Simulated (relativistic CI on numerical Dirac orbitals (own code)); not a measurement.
**Forbidden transitions in Th48+**

Calculated at this level of theory: Dirac-Coulomb-Breit CI, orbitals from a KLI potential per configuration, QED by a radiative potential, unscaled Slater integrals (own radial code, finite nucleus).

CI space (outside the closed core [Ar] 3d10): 4s²4p⁶4d⁶, 4s²4p⁶4d⁵4f, 4s²4p⁵4d⁷, 4s²4p⁴4d⁸, 4s4p⁶4d⁷, 4s4p⁶4d⁶4f, 4p⁶4d⁸, 4s4p⁵4d⁸, 4s²4p⁶4d⁵5s, 4s²4p⁶4d⁵5d, 4s²4p⁴4d⁷5s, 4s²4p⁶4d⁴5s², 4s4p⁶4d⁶5s, 4s²4p⁶4d⁵6s, 4p⁶4d⁷5s, 4s4p⁶4d⁵5s². Levels of other configurations are missing.

```tsv
λ vac (Å)	Lower	Upper	Type	A (s⁻¹)	log gf
221.86	4s²4p⁶4d⁶ ³F4 [1]	4s²4p⁶4d⁶ ³D3 [10]	M1	3.51e+05	-4.74
222.88	4s²4p⁶4d⁶ ³G5 [7]	4s²4p⁶4d⁶ ¹G4 [24]	M1	7.06e+05	-4.32
228.71	4s²4p⁶4d⁶ ⁵D3 [4]	4s²4p⁶4d⁶ ⁵D3 [19]	M1	8.69e+05	-4.32
232.25	4s²4p⁶4d⁶ ⁵D4 [5]	4s²4p⁶4d⁶ ⁵D3 [19]	M1	7.10e+05	-4.40
236.43	4s²4p⁶4d⁶ ³G5 [7]	4s²4p⁶4d⁶ ¹I6 [21]	M1	2.24e+05	-4.61
237.75	4s²4p⁶4d⁶ ⁵D4 [5]	4s²4p⁶4d⁶ ³H4 [18]	M1	1.74e+06	-3.88
238.66	4s²4p⁶4d⁶ ³H6 [8]	4s²4p⁶4d⁶ ¹I6 [21]	M1	5.22e+05	-4.24
238.79	4s²4p⁶4d⁶ ³F4 [1]	4s²4p⁶4d⁶ ³G5 [7]	M1	2.64e+05	-4.61
242.89	4s²4p⁶4d⁶ ³P2 [2]	4s²4p⁶4d⁶ ³F2 [9]	M1	7.78e+05	-4.46
247.39	4s²4p⁶4d⁶ ³G5 [7]	4s²4p⁶4d⁶ ³H5 [20]	M1	3.46e+05	-4.46
249.84	4s²4p⁶4d⁶ ³H6 [8]	4s²4p⁶4d⁶ ³H5 [20]	M1	6.79e+05	-4.16
251.95	4s²4p⁶4d⁶ ³D3 [10]	4s²4p⁶4d⁶ ³F3 [22]	M1	5.74e+05	-4.42
252.08	4s²4p⁶4d⁶ ⁵D3 [4]	4s²4p⁶4d⁶ ⁵D2 [16]	M1	2.04e+06	-4.01
257.19	4s²4p⁶4d⁶ ⁵D1 [6]	4s²4p⁶4d⁶ ⁵D0 [17]	M1	3.01e+06	-4.52
261.74	4s²4p⁶4d⁶ ³G5 [7]	4s²4p⁶4d⁶ ³H4 [18]	M1	3.14e+05	-4.54
263.00	4s²4p⁶4d⁶ ³F4 [1]	4s²4p⁶4d⁶ ⁵D4 [5]	M1	1.18e+06	-3.96
264.45	4s²4p⁶4d⁶ ⁵D1 [6]	4s²4p⁶4d⁶ ⁵D2 [16]	M1	6.47e+05	-4.47
267.68	4s²4p⁶4d⁶ ³F4 [1]	4s²4p⁶4d⁶ ⁵D3 [4]	M1	9.91e+05	-4.13
276.21	4s²4p⁶4d⁶ ³P2 [2]	4s²4p⁶4d⁶ ⁵D1 [6]	M1	1.32e+06	-4.34
291.14	4s²4p⁶4d⁶ ³P2 [2]	4s²4p⁶4d⁶ ⁵D3 [4]	M1	3.43e+05	-4.52
```

Terms are leading LS components. Brackets give the number of a level in order of energy, since labels repeat. The list gives strong lines, with weight on those to low levels, among the lowest 200 of 2774 levels, so that lines to higher ones, which can be the strongest, are missing. Levels whose partners in the same complex of configurations lie outside the list can be far off, and so can their lines. Rates are taken at the computed energies, electric ones in the length gauge.

At this charge energies of transitions that change n are usually good to better than 1 %, and those within a shell (Δn = 0) to a few per cent.

LS names give the leading component of a level, which can be under half, so a name can repeat, a term be missing and a line seem to break the LS rules.

Timing: the calculation behind this took 2.6 s of wall time on one thread (processor not recorded).
